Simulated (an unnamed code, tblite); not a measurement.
Cost and result up the ladder for Ta(NMe)(OiPr)3 (C₁₀H₂₄NO₃Ta) (39 atoms). Total charge 0; singlet. Geometry: r2SCAN-D4/def2-SVP.

Cartesian coordinates in Å:
```
Ta 0.234 -0.004 0.127
N 0.031 1.772 0.030
C -0.040 3.188 -0.049
H -0.583 3.621 0.814
H 0.965 3.655 -0.069
H -0.572 3.522 -0.962
O 2.123 -0.390 0.042
C 3.036 -1.462 -0.090
C 3.378 -1.652 -1.561
C 2.470 -2.727 0.545
H 3.956 -1.171 0.455
H 2.476 -1.946 -2.124
H 4.142 -2.434 -1.694
H 3.760 -0.712 -1.988
H 2.217 -2.553 1.603
H 1.552 -3.045 0.017
H 3.191 -3.558 0.494
O -0.710 -0.812 -1.333
C -1.480 -0.453 -2.472
C -0.635 0.377 -3.428
C -2.744 0.269 -2.029
H -1.760 -1.402 -2.969
H -0.340 1.324 -2.944
H -1.194 0.613 -4.348
H 0.279 -0.168 -3.709
H -3.323 -0.359 -1.334
H -2.476 1.205 -1.510
H -3.384 0.515 -2.892
O -0.548 -0.626 1.764
C -1.204 -0.135 2.924
C -2.507 0.545 2.527
C -0.273 0.790 3.695
H -1.433 -1.019 3.550
H -2.292 1.413 1.881
H -3.060 0.893 3.414
H -3.150 -0.152 1.967
H 0.667 0.273 3.942
H -0.031 1.676 3.083
H -0.739 1.130 4.633
```

The unnamed code on 2 threads of AMD EPYC 7R13 on a shared host and a share (18 GiB) of an NVIDIA H100 80GB HBM3; xTB runs through tblite on one thread. Times are rough, summed over both states, and most runs start from the orbitals of an earlier one. PBE-QIDH/def2-TZVP serves as the yardstick here, not as an exact answer. The other state is a doublet.

In the def2 sets Ta takes a core potential; there is no spin–orbit coupling. The xTB rows come from tblite. Correlated methods freeze 14 core orbitals; core or outer-core shells of Ta are correlated, in sets that lack core-valence functions. Single mean-field runs in def2-TZVP are fitted with def2-universal-jkfit.

Second-order perturbation terms are unreliable where d shells bring near-degenerate states, and here PBE-QIDH/def2-TZVP lies more than 0.4 eV from the median of the functionals without such a term.

Correlated methods converge slowly with the basis.

Raw xTB energies of ions are shifted by several eV.

```json
{"level": "PBE-QIDH/def2-TZVP (with forces)", "functions": "618", "vertical IE (eV)": "8.19", "difference from PBE-QIDH/def2-TZVP (eV)": "0.00", "remarks": "test for broken spin undecided (singlet)"}
{"level": "PBE0-D4/def2-TZVP", "functions": "618", "vertical IE (eV)": "7.88", "difference from PBE-QIDH/def2-TZVP (eV)": "-0.31", "remarks": "–"}
{"level": "GFN2-xTB", "functions": "89", "vertical IE (eV)": "11.79", "difference from PBE-QIDH/def2-TZVP (eV)": "3.60", "remarks": "–"}
{"level": "PBE-D4/def2-TZVP (with forces)", "functions": "618", "vertical IE (eV)": "7.62", "difference from PBE-QIDH/def2-TZVP (eV)": "-0.57", "remarks": "–"}
{"level": "GFN1-xTB", "functions": "113", "vertical IE (eV)": "12.44", "difference from PBE-QIDH/def2-TZVP (eV)": "4.25", "remarks": "–"}
```

Problem. Estimate how long each takes.

Solution. PBE-D4/def2-TZVP (with forces) 12 s; PBE0-D4/def2-TZVP 13 s; PBE-QIDH/def2-TZVP (with forces) 19 s. On shared hardware such times vary by a factor of up to 3.
